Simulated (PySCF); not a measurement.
Geometry:
```tsv
atom	x (Å)	y (Å)	z (Å)
Ga1	0.464	-0.081	-2.013
N2	0.402	-0.065	0.147
C3	1.459	-0.979	0.589
C4	0.694	1.293	0.608
C5	-0.895	-0.560	0.651
C6	-2.105	0.250	0.236
H7	1.495	-1.034	1.692
H8	2.429	-0.633	0.209
H9	1.268	-1.983	0.185
H10	-0.059	1.993	0.226
H11	0.709	1.341	1.713
H12	1.674	1.602	0.220
H13	-0.998	-1.590	0.276
H14	-0.836	-0.620	1.756
H15	-3.011	-0.245	0.615
H16	-2.186	0.319	-0.859
H17	-2.093	1.270	0.646
H18	2.035	0.056	-2.182
H19	-0.404	1.195	-2.368
H20	-0.180	-1.512	-2.248
```

Geometry: PBE0-D3(BJ)/def2-SVP; GIAO absolute shieldings from PySCF, gas phase, non-relativistic, averaged over equivalent atoms.

At PBE0/pcSseg-1 (pcSseg-2 on Ga) (218 basis functions, 2.4 min wall time on 1 thread of an Intel Xeon, shared host):
```
               atoms  σ (ppm)
                 Ga1   1477.2
                  N2    211.7
                  C5    126.7
               C3/C4    137.2
                  C6    170.6
         H18/H19/H20    26.93
H7/H8/H9/H10/H11/H12    28.93
             H13/H14    28.94
         H15/H16/H17    29.88
```

What do these become at B3LYP/pcSseg-1 (pcSseg-2 on Ga)?

## Answers


```
               atoms  σ at B3LYP/pcSseg-1 (pcSseg-2 on Ga)  change
                 Ga1                                1451.3   -25.9
                  N2                                 203.5    -8.2
                  C5                                 120.0    -6.7
               C3/C4                                 131.3    -5.9
                  C6                                 165.0    -5.6
         H18/H19/H20                                 27.08   +0.15
H7/H8/H9/H10/H11/H12                                 29.05   +0.12
             H13/H14                                 29.04   +0.10
         H15/H16/H17                                 29.99   +0.11
```

The largest change is at Ga1 (Ga bonded to N, 3 H). Cost: 218 basis functions, 120 s wall time on 1 thread of an Intel Xeon, shared host. The order of the carbon signals is the same at both levels.

Relativistic effects, spin–orbit coupling among them, are left out; they matter for Ga and for the light atoms bonded to it. The averaged H atoms aren't alike in the static structure (σ from 28 to 30 ppm); the average presumes fast exchange among these sites.
